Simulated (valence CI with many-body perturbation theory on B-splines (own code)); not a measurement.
# Db III: E2, M1 decay

Computed by configuration interaction combined with many-body perturbation theory (CI+MBPT): three valence electrons over a frozen Dirac-Fock core [Rn] 5f14, radial functions for each j: 9 s, 9 p, 10 d, 8 f, 5 g, 3 h, 1 i, with the one-electron correlation potential Σ1, the two-electron term Σ2, the three-electron term Σ3, Breit, model QED; selected CI, second order for the rest, scaled by the run's own slope (own B-spline code, finite nucleus).

No measured spectrum was set against this ion. As an estimate, terms of the open shell hold to 2 to 4 % of their energy, and close levels can change places; different configurations can be misplaced against each other by 1,000 to 8,000 cm⁻¹. Core correlation moves these levels by up to 11000 cm⁻¹, and in measured spectra 5 to 20 % of such shifts remained as error; rates that hang on mixing are uncertain with them.

Lines 51 to 100 of 117 in falling wavelength, among levels below 74232 cm⁻¹, chosen from the decays that carry over 1 % of a level's rate. Wavelengths and rates use the calculated energies, so an error of 2000 cm⁻¹ moves a line at 7616 Å by 15 % and its rate by three times that or more. Electric multipoles are in the length gauge, E1 and E2 with the static RPA response of the core. Weak lines are less certain than strong ones. Lines between different terms over intervals too small for the method are left out, as are lines whose strength nearly cancels. Branching is blank where the lifetime is uncertain.

Levels are named by their leading jj configuration (3d3/2^4 stands for four electrons in 3d with j = 3/2), which in mixed levels can hold well under half, so a name can repeat and another be missing. Letters in brackets count levels of one name in rising energy.

```tsv
λ vac (Å)	Upper	Lower	Type	A (s⁻¹)	Branch %
7616	(6d3/2 6d5/2^2) J=7/2 [a]	(6d3/2 6d5/2 7s) J=9/2	M1	2.98e-01	1.2
7437	(6d3/2^2 6d5/2) J=7/2	(6d3/2 6d5/2 7s) J=7/2 [a]	E2	1.80e-01	2.7
7265	(6d3/2^2 7s) J=1/2	(6d3/2^2 7s) J=3/2 [a]	E2	8.46e-03	5.8
7265	(6d3/2^2 7s) J=1/2	(6d3/2^2 7s) J=3/2 [a]	M1	3.41e-03	2.3
7192	(6d5/2^2 7s) J=3/2 [a]	(6d3/2^2 7s) J=1/2	M1	4.59e-01	1.4
7185	(6d3/2^2 6d5/2) J=9/2 [b]	(6d3/2 6d5/2 7s) J=9/2	M1	4.35e+00	27.8
7185	(6d3/2^2 6d5/2) J=9/2 [b]	(6d3/2 6d5/2 7s) J=9/2	E2	4.83e-01	3.1
6969	(6d3/2 6d5/2 7s) J=5/2 [a]	(6d3/2^2 7s) J=5/2	M1	4.93e-01	2.0
6950	(6d3/2 6d5/2 7s) J=3/2	(6d3/2^2 7s) J=5/2	M1	4.47e-01	9.8
6950	(6d3/2 6d5/2 7s) J=3/2	(6d3/2^2 7s) J=5/2	E2	5.20e-02	1.1
6940	(6d3/2 6d5/2 7s) J=5/2 [a]	(6d3/2^2 7s) J=3/2 [b]	M1	1.08e+00	4.4
6922	(6d3/2 6d5/2 7s) J=3/2	(6d3/2^2 7s) J=3/2 [b]	M1	2.83e-01	6.2
6922	(6d3/2 6d5/2 7s) J=3/2	(6d3/2^2 7s) J=3/2 [b]	E2	4.76e-02	1.0
6849	(6d3/2^3) J=3/2	(6d3/2^2 7s) J=3/2 [a]	M1	2.26e-01	27.5
6462	(6d3/2^2 6d5/2) J=3/2	(6d3/2^2 7s) J=5/2	M1	9.05e-01	
6337	(6d5/2^2 7s) J=5/2	(6d3/2^3) J=3/2	M1	3.14e-01	1.1
6161	(6d3/2 6d5/2 7s) J=5/2 [b]	(6d3/2^2 7s) J=5/2	M1	6.41e+00	
6138	(6d3/2 6d5/2 7s) J=5/2 [b]	(6d3/2^2 7s) J=3/2 [b]	M1	1.95e+00	
6058	(6d3/2^2 6d5/2) J=1/2	(6d3/2^3) J=3/2	M1	2.18e+00	7.4
6058	(6d3/2^2 6d5/2) J=1/2	(6d3/2^3) J=3/2	E2	5.29e-01	1.8
5913	(6d5/2^2 7s) J=3/2 [a]	(6d5/2 7s^2) J=5/2	M1	5.75e+00	18.1
5836	(6d3/2^2 6d5/2) J=5/2	(6d3/2^2 7s) J=5/2	M1	1.88e+00	
5836	(6d3/2^2 6d5/2) J=5/2	(6d3/2^2 7s) J=5/2	E2	7.45e-01	
5815	(6d3/2^2 6d5/2) J=5/2	(6d3/2^2 7s) J=3/2 [b]	M1	1.14e+00	
5815	(6d3/2^2 6d5/2) J=5/2	(6d3/2^2 7s) J=3/2 [b]	E2	9.50e-01	
5766	(6d3/2^2 6d5/2) J=1/2	(6d3/2^2 7s) J=1/2	M1	4.20e+00	14.3
5578	(6d3/2 6d5/2 7s) J=7/2 [b]	(6d3/2^2 7s) J=5/2	M1	1.26e+00	42.4
5578	(6d3/2 6d5/2 7s) J=7/2 [b]	(6d3/2^2 7s) J=5/2	E2	1.86e-01	6.2
5560	(6d3/2 6d5/2 7s) J=7/2 [b]	(6d3/2^2 7s) J=3/2 [b]	E2	6.41e-01	21.5
5477	(6d3/2 6d5/2^2) J=7/2 [a]	(6d3/2 6d5/2 7s) J=7/2 [a]	M1	1.46e+00	5.6
5477	(6d3/2 6d5/2^2) J=7/2 [a]	(6d3/2 6d5/2 7s) J=7/2 [a]	E2	7.16e-01	2.8
5404	(6d3/2 6d5/2 7s) J=5/2 [a]	(6d3/2^2 7s) J=3/2 [a]	M1	2.01e+01	82.9
5404	(6d3/2 6d5/2 7s) J=5/2 [a]	(6d3/2^2 7s) J=3/2 [a]	E2	1.49e+00	6.2
5393	(6d3/2 6d5/2 7s) J=3/2	(6d3/2^2 7s) J=3/2 [a]	M1	1.07e+00	23.3
5324	(6d3/2 6d5/2^2) J=7/2 [a]	(6d5/2 7s^2) J=5/2	M1	6.52e+00	25.2
5324	(6d3/2 6d5/2^2) J=7/2 [a]	(6d5/2 7s^2) J=5/2	E2	1.86e+00	7.2
5295	(6d3/2 6d5/2 7s) J=1/2	(6d3/2^2 7s) J=3/2 [a]	E2	3.36e+00	46.4
5295	(6d3/2 6d5/2 7s) J=1/2	(6d3/2^2 7s) J=3/2 [a]	M1	2.19e+00	30.3
5251	(6d3/2^2 6d5/2) J=9/2 [b]	(6d3/2 6d5/2 7s) J=7/2 [a]	M1	7.10e+00	45.4
5251	(6d3/2^2 6d5/2) J=9/2 [b]	(6d3/2 6d5/2 7s) J=7/2 [a]	E2	2.81e-01	1.8
5236	(6d5/2^2 7s) J=5/2	(6d3/2 6d5/2 7s) J=7/2 [a]	M1	5.14e+00	18.6
5110	(6d3/2^2 6d5/2) J=9/2 [b]	(6d5/2 7s^2) J=5/2	E2	3.24e-01	2.1
5096	(6d5/2^2 7s) J=5/2	(6d5/2 7s^2) J=5/2	M1	2.98e+00	10.8
5096	(6d5/2^2 7s) J=5/2	(6d5/2 7s^2) J=5/2	E2	5.40e-01	2.0
5094	(6d3/2^2 6d5/2) J=3/2	(6d3/2^2 7s) J=3/2 [a]	M1	6.79e+00	
5094	(6d3/2^2 6d5/2) J=3/2	(6d3/2^2 7s) J=3/2 [a]	E2	3.37e+00	
4976	(6d3/2^2 6d5/2) J=9/2 [a]	(6d3/2^2 7s) J=5/2	E2	5.32e-01	6.9
4913	(6d3/2^2 6d5/2) J=1/2	(6d5/2 7s^2) J=5/2	E2	4.46e-01	1.5
4905	(6d3/2 6d5/2 7s) J=5/2 [b]	(6d3/2^2 7s) J=3/2 [a]	E2	5.04e-01	
4861	(6d3/2^2 6d5/2) J=7/2	(6d3/2^2 7s) J=5/2	E2	1.89e+00	28.8
```

The calculation behind this took 3.9 min (wall time) on one thread of Intel Xeon at 2.3 GHz. The host was shared, so the time is rough.
